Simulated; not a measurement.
Effect of the nuclear size on the radium ion Ra+, [Rn] 7s1. All-electron calculation, Dirac Kohn-Sham, exchange-only LDA, spin-unpolarised, spherical densities, finite nucleus; Fermi nuclear charge, rms radius 5.7211 fm. Program: a radial shooting solver on a logarithmic mesh with Libxc functionals. The rms radius is varied about that value; shifts are against it.

rms radius (fm) = 4.7771: total energy shift (eV) -75.0; density at nucleus (e/bohr^3) 4.84e+06; 1s1/2 shift (meV) -29400; 2s1/2 shift (meV) -4740; 6s1/2 shift (meV) -11.2; 6p1/2 shift (meV) 0.991; 7s1/2 shift (meV) -1.16; 7p1/2 (empty) shift (meV) 0.347
rms radius (fm) = 5.2119: total energy shift (eV) -41.3; density at nucleus (e/bohr^3) 4.63e+06; 1s1/2 shift (meV) -16200; 2s1/2 shift (meV) -2610; 6s1/2 shift (meV) -6.17; 6p1/2 shift (meV) 0.545; 7s1/2 shift (meV) -0.641; 7p1/2 (empty) shift (meV) 0.191
rms radius (fm) = 5.7211: total energy shift (eV) 0; density at nucleus (e/bohr^3) 4.415e+06; 1s1/2 shift (meV) 0.000; 2s1/2 shift (meV) 0.000; 6s1/2 shift (meV) 0.000; 6p1/2 shift (meV) 0.000; 7s1/2 shift (meV) 0.000; 7p1/2 (empty) shift (meV) 0.000
rms radius (fm) = 5.9614: total energy shift (eV) 20.1; density at nucleus (e/bohr^3) 4.323e+06; 1s1/2 shift (meV) 7890; 2s1/2 shift (meV) 1270; 6s1/2 shift (meV) 3.01; 6p1/2 shift (meV) -0.265; 7s1/2 shift (meV) 0.313; 7p1/2 (empty) shift (meV) -0.093
rms radius (fm) = 6.7109: total energy shift (eV) 85.5; density at nucleus (e/bohr^3) 4.069e+06; 1s1/2 shift (meV) 33500; 2s1/2 shift (meV) 5400; 6s1/2 shift (meV) 12.8; 6p1/2 shift (meV) -1.12; 7s1/2 shift (meV) 1.33; 7p1/2 (empty) shift (meV) -0.395

Slopes of the eigenvalues against <r^2> in GHz/fm^2, as finite differences over the two radii next to the reference (eigenvalue slopes, not the field-shift constants of lines): 1s1/2 695000, 2s1/2 112000, 6s1/2 265, 6p1/2 -23.4, 7s1/2 27.5, 7p1/2 (empty) -8.21.

Timing: 5 timed runs behind this took 0.2 to 0.21 s of wall time each (median 0.21 s), on one thread (processor not recorded).
